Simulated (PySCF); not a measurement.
ammonium with 1 NH3 (H₇N₂), SMILES N.[NH4+] (of its parts, which are bonded in the computed structure), charge +1, multiplicity 1.

Coordinates come from a PBE0-D3(BJ)/def2-TZVP optimisation. A frequency run showed that this geometry is not a minimum.

Two levels are set side by side: TDA-PBE/def2-SVPD (PySCF) and ADC(2)/aug-cc-pVDZ (PySCF). Vertical, same geometry; the bases differ. Differences are taken from unrounded values.

| quantity | TDA-PBE |
|---|---|
| lowest singlet excitation (eV) | 7.93 |

### Question
These are the TDA-PBE values. What does ADC(2) give? (An estimate is asked for; the answer gives what the named calculation found.)

### Answer

| quantity | ADC(2) | TDA-PBE minus ADC(2) |
|---|---|---|
| lowest singlet excitation (eV) | 8.47 | -0.54 |

Functionals without exact exchange tend to place singlet excitations lower, as here. Differences between two approximate levels are no errors against the true value.

Rough cost on one machine, each run with all the roots and properties that it gave: ADC(2) against TDA-PBE about 10 times.
